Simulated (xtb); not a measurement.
xtb input:

```bash
xtb mol.xyz --gfn 2 --sp --chrg 0 --uhf 2
```
mol.xyz:
```
2

Cs    -0.00000000    -0.00000000    -0.69879311
Cl     0.00000000     0.00000000     2.26080125
```

Question: Predict the final energy.

Answer: -4.61114 Eh (GFN2-xTB).
